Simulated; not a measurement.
Results of a calculation; reference values are marked as such.
Ionisation ladder of copper, from Cu XV to Cu XXIII. Each ion is in the ground configuration listed by NIST, and IE = E(next ion) - E(this ion). Level of theory: scalar-relativistic Kohn-Sham, r2SCAN, spin-unpolarised, spherical densities, finite nucleus; meta-GGA in the generalised Kohn-Sham scheme; Fermi nuclear charge, rms radius 3.8823 fm (a radial shooting solver on a logarithmic mesh with Libxc functionals).

| species | configuration | E (hartree) | IE, Delta-SCF (eV) | <r> HOMO (bohr) | IE, NIST (eV) | kind | error (eV) |
|---|---|---|---|---|---|---|---|
| Cu XV | [Ne] 3s2 3p3 | -1562.20107 | 477.35 | 0.607 | 483 | semi-emp. | -5.7 |
| Cu XVI | [Ne] 3s2 3p2 | -1544.65867 | 514.29 | 0.598 | 519 | semi-emp. | -4.4 |
| Cu XVII | [Ne] 3s2 3p1 | -1525.75885 | 551.53 | 0.589 | 553 | semi-emp. | -1.3 |
| Cu XVIII | [Ne] 3s2 | -1505.49035 | 633.52 | 0.590 | 633 | semi-emp. | +1.0 |
| Cu XIX | [Ne] 3s1 | -1482.20882 | 666.44 | 0.584 | 670.61 | semi-emp. | -4.2 |
| Cu XX | [Ne] | -1457.71744 | 1705.1 | 0.202 | 1691 | semi-emp. | +14.6 |
| Cu XXI | [He] 2s2 2p5 | -1395.05707 | 1817.6 | 0.199 | 1800 | semi-emp. | +17.6 |
| Cu XXII | [He] 2s2 2p4 | -1328.26220 | 1932.2 | 0.195 | 1918 | semi-emp. | +14.2 |
| Cu XXIII | [He] 2s2 2p3 | -1257.25403 | 2048.8 | 0.192 | 2044 | semi-emp. | +4.8 |

Reference values: NIST Atomic Spectra Database (exp. = measured, semi-emp. = semi-empirical, theory = theoretical value adopted there). Errors are taken from the NIST values before rounding. The ionisation energy per charge of the ion left behind rises most, in proportion, at Cu XX ([Ne]), from 35.076 to 85.254 eV. Against the entries that are not theoretical the mean signed error is 0.0 % and the largest -1.2 %. Spin polarisation and multiplet splitting are left out, so open shells lie too high by an amount that depends on their filling.

Beside tabulated values, note that spin-unpolarised runs miss the spin-polarisation part of the exchange energy of open shells.

Timing: 10 timed runs behind this took 0.05 to 5.1 s of wall time each (median 0.07 s), on one thread (processor not recorded).
